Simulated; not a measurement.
Values are calculated unless marked as measured or tabulated.
How relativity changes the ionisation of the einsteinium ion Es+ ([Rn] 5f11 7s1) to Es2+ ([Rn] 5f11). Spin-unpolarised spherical Kohn-Sham, PBEsol, point nucleus unless stated (finite: rms radius 5.8505 fm), a radial shooting solver on a logarithmic mesh with Libxc functionals. A level marked "c x" has the speed of light scaled by that factor and shares open shells by 2j + 1; other Dirac levels either fill j = l - 1/2 first or share by 2j + 1.

level                               E(Es+) (hartree)  E(Es2+) (hartree)  IE (eV)   HOMO  <r> HOMO (bohr)
non-rel.                                 -30543.8477        -30543.4735   10.183     7s            4.198
scalar-rel.                              -33822.8821        -33822.4268   12.389     7s            3.516
scalar-rel., finite nucleus              -33786.4254        -33785.9711   12.362     7s            3.523
Dirac, 2j+1 shares                       -33998.7890        -33998.3329   12.411  7s1/2            3.518
Dirac, low j first                       -33998.8732        -33998.4175   12.400  7s1/2            3.521
Dirac, 2j+1 shares, finite nucleus       -33961.3765        -33960.9214   12.383  7s1/2            3.525
Dirac, c x 2                             -31220.0595        -31219.6720   10.542  7s1/2            4.062
Dirac, c x 100                           -30544.1018        -30543.7276   10.183  7s1/2            4.198

NIST Atomic Spectra Database: 12.2 eV (semi-empirical). The relativistic part of the total energy of Es+ is -3418 hartree (Dirac, 2j+1 shares, finite nucleus), 11 % of the non-relativistic value. Spin polarisation and multiplet splitting of open shells are left out at every level.

Beside tabulated values, note that relativity, absent from the non-relativistic runs, is large for the heavy elements, and spin-unpolarised runs miss the spin-polarisation part of the exchange energy of open shells, and scalar-relativistic runs lack spin-orbit coupling.

Cost: 16 timed runs behind this needed 0.19 to 0.33 s of wall time each (median 0.29 s), on one thread (processor not recorded).
